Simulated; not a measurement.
```yaml
crystal:
  periodic: [false, false, false]
  atoms:
    - {symbol: C, position_ang: [-0.738328, 1.181180, -0.941933]}
    - {symbol: C, position_ang: [-0.674199, -0.150418, -0.916980]}
    - {symbol: Si, position_ang: [0.665958, -1.076581, -0.046202]}
    - {symbol: N, position_ang: [1.160306, -0.187034, 1.316747]}
    - {symbol: F, position_ang: [0.086702, -2.544310, 0.286282]}
    - {symbol: H, position_ang: [-1.512538, 1.711641, -1.489140]}
    - {symbol: H, position_ang: [-0.013912, 1.795413, -0.414643]}
    - {symbol: H, position_ang: [-1.408316, -0.721518, -1.482216]}
    - {symbol: H, position_ang: [2.016613, -0.382512, 1.806147]}
    - {symbol: H, position_ang: [0.500911, 0.322940, 1.884938]}
basis:
  gaussian: {orbitals: STO-3G, fitting: {mean_field: cc-pVTZ-jkfit}}
magnetization: {spin_polarized: true, initial_magnetization: 1}
hamiltonian: {xc: {name: B3LYP5}}
scf: {lower_state_search: light}
```

```sh
$ dft run in.yaml --threads 4 --pin off --events-out ev --progress --plain --max-ram 10444MiB
```

Shortened log:

```
Functional definition: B3LYP5
587 factors; integrals over basis functions are off by at most 8.4e-4 eV
mean field evaluation 1: about -14054.6586 eV, gradient 1.8e1 eV
mean field evaluation 2: about -14054.2940 eV, gradient 2.0e1 eV
mean field evaluation 4: about -14056.8983 eV, gradient 1.3e0 eV
mean field evaluation 8: about -14056.9120 eV, gradient 7.9e-2 eV
mean field evaluation 16: about -14056.9121 eV, gradient 2.1e-5 eV
mean field -14056.91212364 eV, -516.5819924266 hartree, gradient 2.1e-5 eV, S^2 0.754926; 0 other end points of the search recorded, 0 dependent functions left out
reference -14056.91231204 eV, -516.5819993499 hartree; 24, 23 occupied and 10, 11 virtual orbitals, 587 factors
Total energy: -14056.91231204 eV, -516.5819993499 hartree
```

Run time 0.55 s (4 threads of an Arm Neoverse V2 on a shared host); peak host memory 0.12 GiB.
